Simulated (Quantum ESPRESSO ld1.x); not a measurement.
Species: the mendelevium ion Md2+. Configuration: [Hg] 5f14 6p5 (not the ground configuration). Calculated with ld1.x of Quantum ESPRESSO 7.5: scalar-relativistic Kohn-Sham, LDA (Slater exchange, Perdew-Wang correlation), spin-polarised, spherical densities, point nucleus; open shells are filled with parallel spins first.

Unscreened Slater integrals over Kohn-Sham orbitals (cm^-1). They are taken over the spin-up orbitals. Empty in this configuration: 6d, 7s.

integral    value
F0(6d,6d)   76394
F2(6d,6d)   40165
F4(6d,6d)   26450
F0(6d,7s)   68111
G2(6d,7s)   28666
F0(6d,5f)   95814
F2(6d,5f)   28070
F4(6d,5f)   14304
G1(6d,5f)   15872
G3(6d,5f)   11578
G5(6d,5f)  8615.1
F0(6d,6p)   91201
F2(6d,6p)   41025
G1(6d,6p)   43423
G3(6d,6p)   26960
F0(7s,7s)   63185
F0(7s,5f)   79464
G3(7s,5f)  5087.8
F0(7s,6p)   76383
G1(7s,6p)  9405.4
F0(5f,5f)  182930
F2(5f,5f)   88986
F4(5f,5f)   57635
F6(5f,5f)   42171
F0(5f,6p)  141960
F2(5f,6p)   60887
G2(5f,6p)   39777
G4(5f,6p)   29087
F0(6p,6p)  124900
F2(6p,6p)   68045

Derived for the open shells (J is the average intra-shell exchange parameter used in DFT+U). 6p: J = F2/5 = 13610 cm^-1.

Run time: the calculation behind this took 1.2 s of wall time on one thread (processor not recorded).
